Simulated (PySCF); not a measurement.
An unknown gives this computed stick spectrum. Method: PySCF 2.14.0, density-fitted response routines, TDDFT CAM-B3LYP/def2-SVPD, vertical, gas phase, core orbitals frozen in the response. Geometries: GFN2-xTB, one conformer each.

```json
{"state": "S1", "E (eV)": "9.20", "f": "0.0071", "main configurations (H = HOMO, L = LUMO)": "H→L (66%), H→L+3 (11%)"}
{"state": "S2", "E (eV)": "9.29", "f": "0.018", "main configurations (H = HOMO, L = LUMO)": "H-1→L (79%)"}
{"state": "S3", "E (eV)": "9.50", "f": "0.0061", "main configurations (H = HOMO, L = LUMO)": "H→L+3 (28%), H-2→L (23%), H→L+2 (17%)"}
{"state": "S4", "E (eV)": "9.61", "f": "0.0080", "main configurations (H = HOMO, L = LUMO)": "H→L+1 (52%), H-2→L (14%), H→L (11%)"}
{"state": "S5", "E (eV)": "9.73", "f": "0.027", "main configurations (H = HOMO, L = LUMO)": "H→L+2 (33%), H→L+1 (23%), H-2→L (11%)"}
{"state": "S6", "E (eV)": "9.90", "f": "0.0086", "main configurations (H = HOMO, L = LUMO)": "H-1→L+1 (26%), H-3→L (16%), H→L+2 (13%)"}
{"state": "S7", "E (eV)": "10.01", "f": "0.0036", "main configurations (H = HOMO, L = LUMO)": "H-1→L+3 (30%), H-1→L+1 (26%)"}
{"state": "S8", "E (eV)": "10.15", "f": "0.0073", "main configurations (H = HOMO, L = LUMO)": "H-2→L+1 (21%), H-2→L+4 (21%), H→L+4 (17%)"}
```

Triplets computed (Tamm–Dancoff): 8.86, 8.97, 9.11 eV.

**Question.** Which candidate is it? All have the formula C4H6F4.
A. `CC(C(F)F)C(F)F`
B. `CC(C)(C(F)(F)F)F`
C. `C([C@@H](CCF)F)(F)F`

**Answer.** C. Its S1, at 9.20 eV, is the lowest among the candidates; the nearest of the others has S1 at 9.53 eV. S1 is HOMO→LUMO (66%), HOMO→LUMO+3 (11%). Löwdin shares by element: HOMO carbon 30% or more, fluorine 22% or more (atoms not listed hold the other 48%); LUMO carbon 34% or more, hydrogen 24% or more (atoms not listed hold the other 42%). At the same level the other candidates give, for their lowest levels:
- `CC(C)(F)C(F)(F)F`: 9.85 eV (f 0.030); 9.86 eV (f 0.009); 10.31 eV (f 0.022); 10.33 eV (f 0.054); 10.67 eV (f 0.001); T1 9.50 eV; HOMO -11.57, LUMO 1.18 eV
- `CC(C(F)F)C(F)F`: 9.53 eV (f 0.019); 9.72 eV (f 0.013); 9.90 eV (f 0.007); 10.03 eV (f 0.003); 10.10 eV (f 0.024); T1 9.26 eV; HOMO -11.27, LUMO 1.28 eV

The values belong to the conformer `[F:1][CH2:2][CH2:3][C@@H:4]([F:5])[CH:6]([F:7])[F:8]`: F1–C2–C3–C4 -71°, C2–C3–C4–F5 -54°, C3–C4–C6–F7 169°.

Time and hardware: 3 timed runs behind this (TDDFT CAM-B3LYP/def2-SVPD; inputs of 14 atoms) needed 99 s to 2 min of wall time each, on one thread of Arm Neoverse N1. The hosts were shared, so the times are rough.
